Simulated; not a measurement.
The cluster B₄C⁺ (the lowest doublet isomer of a short search), 5 atoms. Hardware: 4 threads of Arm Neoverse V2 on a shared host.

(1) How many basis functions does each of these runs have, and roughly what does it cost? r2SCAN-D4/def2-TZVP, charge 0 singlet at the geometry of the charge 1 doublet, energy, from earlier orbitals; r2SCAN-D4/def2-TZVP, charge 0 triplet at the geometry of the charge 1 doublet, energy, from earlier orbitals; PBE0-D4/def2-TZVP, charge 0 triplet at the geometry of the charge 1 doublet, energy; BLYP-D4/def2-TZVP, charge 1 quartet, energy, from earlier orbitals; HF/6-31G, charge 1 doublet, energy; PBE0-D4/def2-SVP, charge 1 doublet, energy with a search over starts; ωB97M-V/def2-TZVP, charge 1 doublet, energy, from earlier orbitals; PBE0-D4/def2-SVP, charge 1 quartet, energy with a search over starts; PBE0-D4/def2-TZVP, charge 1 quartet, energy, from earlier orbitals; PBE0-D4/def2-SVP, charge 1 doublet, energy, from earlier orbitals; HF/STO-3G, charge 1 quartet, energy; PBE-D4/def2-TZVP, charge 1 quartet, energy, from earlier orbitals.

Answers

(1) Other jobs shared the machine, so times can vary by a factor of up to 3. A dash marks memory too small to be measured apart from the calling script's.

```json
{"run": "HF/STO-3G, charge 1 quartet, energy", "functions": "25", "fitting or Cholesky vectors": "336", "wall time": "0.1 s", "peak host memory (GiB)": "–"}
{"run": "HF/6-31G, charge 1 doublet, energy", "functions": "45", "fitting or Cholesky vectors": "631", "wall time": "0.2 s", "peak host memory (GiB)": "–"}
{"run": "PBE0-D4/def2-SVP, charge 1 doublet, energy, from earlier orbitals", "functions": "70", "fitting or Cholesky vectors": "774", "wall time": "0.75 s", "peak host memory (GiB)": "–"}
{"run": "PBE0-D4/def2-SVP, charge 1 quartet, energy with a search over starts", "functions": "70", "fitting or Cholesky vectors": "774", "wall time": "0.8 s", "peak host memory (GiB)": "–"}
{"run": "PBE0-D4/def2-SVP, charge 1 doublet, energy with a search over starts", "functions": "70", "fitting or Cholesky vectors": "774", "wall time": "1.4 s", "peak host memory (GiB)": "–"}
{"run": "PBE-D4/def2-TZVP, charge 1 quartet, energy, from earlier orbitals", "functions": "155", "fitting or Cholesky vectors": "856", "wall time": "1.6 s", "peak host memory (GiB)": "–"}
{"run": "BLYP-D4/def2-TZVP, charge 1 quartet, energy, from earlier orbitals", "functions": "155", "fitting or Cholesky vectors": "856", "wall time": "1.8 s", "peak host memory (GiB)": "–"}
{"run": "PBE0-D4/def2-TZVP, charge 1 quartet, energy, from earlier orbitals", "functions": "155", "fitting or Cholesky vectors": "856", "wall time": "1.9 s", "peak host memory (GiB)": "–"}
{"run": "r2SCAN-D4/def2-TZVP, charge 0 singlet at the geometry of the charge 1 doublet, energy, from earlier orbitals", "functions": "155", "fitting or Cholesky vectors": "856", "wall time": "2 s", "peak host memory (GiB)": "–"}
{"run": "ωB97M-V/def2-TZVP, charge 1 doublet, energy, from earlier orbitals", "functions": "155", "fitting or Cholesky vectors": "856", "wall time": "5.5 s", "peak host memory (GiB)": "–"}
{"run": "PBE0-D4/def2-TZVP, charge 0 triplet at the geometry of the charge 1 doublet, energy", "functions": "155", "fitting or Cholesky vectors": "856", "wall time": "6 s", "peak host memory (GiB)": "–"}
{"run": "r2SCAN-D4/def2-TZVP, charge 0 triplet at the geometry of the charge 1 doublet, energy, from earlier orbitals", "functions": "155", "fitting or Cholesky vectors": "856", "wall time": "11 s", "peak host memory (GiB)": "–"}
```
